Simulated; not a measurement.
Ac74+, 15 electrons, occupied as [Ne] 3s2 3p3 (the NIST ground configuration). Calculated with a radial shooting solver on a logarithmic mesh with Libxc functionals: non-relativistic Kohn-Sham, TPSS, spin-polarised, spherical densities, point nucleus; open shells are filled with parallel spins first (spin-orbit coupling, left out, can overturn this in heavy ions); meta-GGA in the generalised Kohn-Sham scheme; relativity is left out, which matters for an element this heavy.

Unscreened Slater integrals over Kohn-Sham orbitals (hartree). They are taken over the spin-up orbitals. Empty in this configuration: 3d.

integral,value
"F0(3p,3p)",5.8148
"F2(3p,3p)",2.9252
"F0(3p,3s)",5.6172
"G1(3p,3s)",3.5390
"F0(3p,2p)",7.6387
"F2(3p,2p)",2.0281
"G0(3p,2p)",0.78794
"G2(3p,2p)",0.88585
"F0(3p,2s)",7.3514
"G1(3p,2s)",0.65274
"F0(3p,3d)",6.1827
"F2(3p,3d)",2.9391
"G1(3p,3d)",2.9217
"G3(3p,3d)",2.0167
"F0(3s,3s)",5.4598
"F0(3s,2p)",7.1441
"G1(3s,2p)",0.75868
"F0(3s,2s)",6.9477
"G0(3s,2s)",0.60068
"F0(3s,3d)",5.9437
"G2(3s,3d)",2.0353
"F0(2p,2p)",15.329
"F2(2p,2p)",7.3725
"F0(2p,2s)",13.781
"G1(2p,2s)",7.6150
"F0(2p,3d)",8.5222
"F2(2p,3d)",2.8119
"G1(2p,3d)",2.7434
"G3(2p,3d)",1.5930
"F0(2s,2s)",12.833
"F0(2s,3d)",8.3456
"G2(2s,3d)",2.6660
"F0(3d,3d)",6.8284
"F2(3d,3d)",3.5770
"F4(3d,3d)",2.3259

Derived for the open shells (J is the average intra-shell exchange parameter used in DFT+U). 3p: J = F2/5 = 0.5850 hartree.

Run time: the run behind this took 0.09 s of wall time on one thread (processor not recorded).
